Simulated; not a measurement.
The same path of ClH3O3Sn + H2 (10 atoms, charge 0, multiplicity 1) was run twice with different band settings. Lost on the way: Sn1–Cl2, H9–H10. Made: Sn1–H9, Cl2–H10.

These are results of RKS PBE-D4/def2-SVP, not measurements.

Relaxed end points:

```xyz
10
Properties=species:S:1:pos:R:3
Sn -0.037 -0.567 -0.096
Cl 0.333 -0.842 2.228
O 1.560 -1.243 -1.070
H 2.348 -1.123 -0.500
O -0.311 1.350 -0.569
H -1.208 1.622 -0.289
O -1.686 -1.531 -0.660
H -1.666 -2.438 -0.293
H 0.645 2.826 1.119
H 0.896 3.262 1.702
```

```xyz
10
Properties=species:S:1:pos:R:3
Sn 0.588 0.522 -0.126
Cl -0.710 0.767 3.164
O 1.660 -0.330 -1.588
H 1.560 -1.301 -1.523
O -0.982 1.396 -0.997
H -0.904 1.277 -1.965
O -0.221 -1.055 0.904
H -1.111 -1.230 0.534
H 1.532 1.521 0.884
H -0.539 -0.251 2.286
```

Common settings: movable images 9; climbing image yes; spring 5.0 eV/Å²; optimiser quadratic models (default); start path through a guess of the saddle point; iteration limit 60; end points relaxed.

| run | force threshold |
| --- | --- |
| 1 | 0.05 eV/Å |
| 2 | 0.2 eV/Å |

Q: What does each run give, and how far can it be trusted?

A: Run 1: converged after 21 iterations, highest image 1.433 eV above the first end. A vibrational analysis at the climbing image gives one clearly imaginary mode, 858i cm⁻¹: a first-order saddle point.
Run 2: converged after 15 iterations, highest image 1.435 eV above the first end. The threshold of 0.2 eV/Å is loose, so the images may lie well off the minimum-energy path. Another band between the same ends (9 images) ends at a top of the same energy, where a vibrational analysis finds 1 clearly imaginary mode.
The orbitals stay closed-shell, which can raise the energy where a bond breaks towards radicals; this wasn't checked here.

Wall-clock times: PBE-D4/def2-SVP vibrational analysis, 46 s; PBE-D4/def2-SVP relaxation (2 runs, 10 atoms), 55 s each; PBE-D4/def2-SVP path search (2 runs, 10 atoms), 2.6 to 3.4 min each. They ran on 4 threads of Intel Xeon Platinum 8259CL (Skylake/Cascade Lake). Launch command: `dft run input.yaml --threads 4 --pin off --max-ram 5120MiB --backend cpu --events-out ev --progress --plain --runs-dir out`. The times give a sense of scale, and aren't a controlled comparison. The hosts were shared with other jobs. The program was a development build.
